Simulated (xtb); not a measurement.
The aim was the harmonic frequencies and thermochemistry of C$_{4}$H$_{9}$O (SMILES CCC[CH]O), doublet, with GFN2-xTB run with xtb 6.7.1. The starting structure was a GFN2-xTB geometry with the atoms displaced at random by about 0.06 Å a coordinate.

The xtb input:
```
$ xtb mol.xyz --gfn 2 --chrg 0 --uhf 1 --hess --json

# file mol.xyz
14

C      2.40063885    -0.22019498    -0.07723591
C      0.90795133    -0.34798894    -0.59508605
C      0.04152702     0.56769818     0.27911338
C     -1.40542164     0.61249960    -0.23399378
O     -2.13963435    -0.34068189     0.51263532
H      3.06095441    -0.95228689    -0.52564249
H      2.69533761     0.72472322    -0.25683369
H      2.44003721    -0.37210381     1.02965878
H      0.49489203    -1.41406965    -0.27813747
H      0.80479218    -0.21834585    -1.56081752
H      0.02369318     0.44640305     1.39621173
H      0.34809907     1.57150378     0.09405083
H     -1.70183532     0.76497540    -1.03835480
H     -2.98334951    -0.45924333     0.10831697
```

Output, abridged:

```
   ID    Z sym.   atoms
    1    6 C      1-4
    2    8 O      5
    3    1 H      6-14

           -------------------------------------------------
          |                Calculation Setup                |
           -------------------------------------------------

           -------------------------------------------------
          |                 G F N 2 - x T B                 |
           -------------------------------------------------

          ...................................................
          :                      SETUP                      :
          :.................................................:
          :  # basis functions                  29          :
          :  # atomic orbitals                  29          :
          :  # shells                           19          :
          :  # electrons                        31          :
          :  max. iterations                   250          :
          :  Hamiltonian                  GFN2-xTB          :
          :  restarted?                      false          :
          :  GBSA solvation                  false          :
          :  PC potential                    false          :
          :  electronic temp.          300.0000000     K    :
          :  accuracy                    1.0000000          :
          :  -> integral cutoff          0.2500000E+02      :
          :  -> integral neglect         0.1000000E-07      :
          :  -> SCF convergence          0.1000000E-05 Eh   :
          :  -> wf. convergence          0.1000000E-03 e    :
          :  Broyden damping             0.4000000          :
          :  net charge                          0          :
          :  unpaired electrons                  1          :
          ...................................................

 iter      E             dE          RMSdq      gap      omega  full diag
   1    -17.3337731 -0.173338E+02  0.304E+00    8.70       0.0  T
   2    -17.3510148 -0.172416E-01  0.167E+00    8.67       1.0  T
   3    -17.3519359 -0.921090E-03  0.618E-01    9.04       1.0  T
   4    -17.3520595 -0.123635E-03  0.129E-01    9.13       1.0  T
   5    -17.3520944 -0.349261E-04  0.618E-02    9.10       1.0  T
   6    -17.3520988 -0.440650E-05  0.159E-02    9.08       1.7  T
   7    -17.3520991 -0.316601E-06  0.391E-03    9.08       6.8  T
   8    -17.3520992 -0.293208E-07  0.182E-03    9.08      14.7  T
   9    -17.3520992 -0.192310E-08  0.290E-04    9.08      92.2  T
[...]
         :: total energy             -17.061997498487 Eh    ::
[...]
       2    233.18    -0.55287 ( 99.79%)    -0.60027 (  0.21%)    -0.55297
   ------------------------------------------------------------------------

   temp. (K)  partition function   enthalpy   heat capacity  entropy
                                   cal/mol     cal/K/mol   cal/K/mol   J/K/mol
 298.15  VIB   10.0                 1803.841     13.305     10.475
         ROT  0.102E+06              888.752      2.981     25.903
         INT  0.102E+07             2692.593     16.286     36.377
         TR   0.605E+27             1481.254      4.968     38.767
         TOT                        4173.8471    21.2540    75.1442   314.4033

       T/K    H(0)-H(T)+PV         H(T)/Eh          T*S/Eh         G(T)/Eh
   ------------------------------------------------------------------------
    298.15    0.665145E-02    0.127561E+00    0.357034E-01    0.918574E-01
   ------------------------------------------------------------------------

         :::::::::::::::::::::::::::::::::::::::::::::::::::::
         ::                  THERMODYNAMIC                  ::
         :::::::::::::::::::::::::::::::::::::::::::::::::::::
         :: total free energy         -16.970140079108 Eh   ::
         ::.................................................::
         :: total energy              -17.061997498626 Eh   ::
         :: zero point energy           0.120909399236 Eh   ::
         :: G(RRHO) w/o ZPVE           -0.029051979718 Eh   ::
         :: G(RRHO) contrib.            0.091857419518 Eh   ::
         :::::::::::::::::::::::::::::::::::::::::::::::::::::
imag cut-off (cm-1) :    5.00
 found            5  significant imaginary frequencies
 writing imag mode distorted coords to xtbhess.xyz
 for further optimization.

           -------------------------------------------------
          | TOTAL ENERGY              -17.061997498626 Eh   |
          | TOTAL ENTHALPY            -16.934436650658 Eh   |
          | TOTAL FREE ENERGY         -16.970140079108 Eh   |
          | GRADIENT NORM               0.464632337392 Eh/α |
          | HOMO-LUMO GAP               9.084326937138 eV   |
           -------------------------------------------------
########################################################################
[WARNING] Runtime exception occurred
-1- hessian_numhess: Hessian on incompletely optimized geometry!
########################################################################

normal termination of xtb
```

### Question
What went wrong, and how is it mended?

### Answer
--hess was run on a geometry that wasn't optimised. The run ends without an error, but with the wrong result: -17.06200 Eh against -17.13854 Eh at the minimum that the correct input relaxes to (48.03 kcal/mol lower). Signs: five imaginary frequencies in place of none; gradient norm 0.465 Eh/bohr in place of 0.001 Eh/bohr. Mend: use --ohess.
```diff
-$ xtb mol.xyz --gfn 2 --chrg 0 --uhf 1 --hess --json
+$ xtb mol.xyz --gfn 2 --chrg 0 --uhf 1 --ohess --json
```
